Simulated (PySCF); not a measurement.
## [Au(MeOH)2]+ at several levels of theory

Computed with PySCF 2.14.0 (density fitting, no spin-orbit coupling) at the geometry relaxed with PBE0:

```xyz
13
[Au(MeOH)2]+ (singlet)
Au    0.0136    0.0000    0.0000
O     0.0533   -0.1091    2.0529
H    -0.6793   -0.5910    2.4614
C     0.5310    0.9453    2.9143
H     0.7135    0.5217    3.9106
H     1.4767    1.3030    2.4932
H    -0.1982    1.7659    2.9657
O     0.0533    0.1091   -2.0529
H    -0.6793    0.5910   -2.4614
C     0.5310   -0.9453   -2.9143
H     0.7135   -0.5217   -3.9106
H     1.4767   -1.3030   -2.4932
H    -0.1982   -1.7659   -2.9657
```

```tsv
level	basis	state	HOMO (eV)	gap (eV)	charge on Au1 (e)	dipole about the centre of mass (D)	largest force component (eV/Å)
PBE0	Au def2-SVP with ECP60, O def2-SVP, H def2-SVP, C def2-SVP	singlet	-12.46	6.71	0.39	0.92	0.01
TPSS	the same	singlet	-11.15	4.47	0.33	0.85	0.53
PBE0	Au def2-TZVP with ECP60, O def2-TZVP, H def2-TZVP, C def2-TZVP	singlet	-12.45	6.58	0.44	0.88	0.38
PBE0	Au x2c-SVPall, O x2c-SVPall, H x2c-SVPall, C x2c-SVPall	singlet	-12.58	6.71	0.32	0.90	0.05
```

Charges are Mulliken's, which hang on the basis. The relaxation used the grid (50, 194), these runs (75, 302) or, all-electron (x2c bases, spin-free X2C Hamiltonian), (99, 590).

Problem. A further run in the first row's basis gives HOMO (eV) -11.11, gap (eV) 4.32, charge on Au1 (e) 0.31, dipole about the centre of mass (D) 0.85, largest force component (eV/Å) 0.43. Which level was it?
A. B3LYP
B. BP86
C. revPBE

Solution. C. The others give HOMO -11.32 eV (BP86); -12.26 eV (B3LYP).

In the first row's basis the gap widens with exact exchange: 4.3 to 4.5 eV for revPBE, BP86, TPSS (none); 6.2 to 6.7 eV for B3LYP, PBE0 (a fixed share).

Timing: 6 timed runs behind this (inputs of 13 atoms) needed 6.6 to 42 s of wall time each (median 15 s), on 2 threads of Arm Neoverse V2. The hosts were shared, so the times are rough.
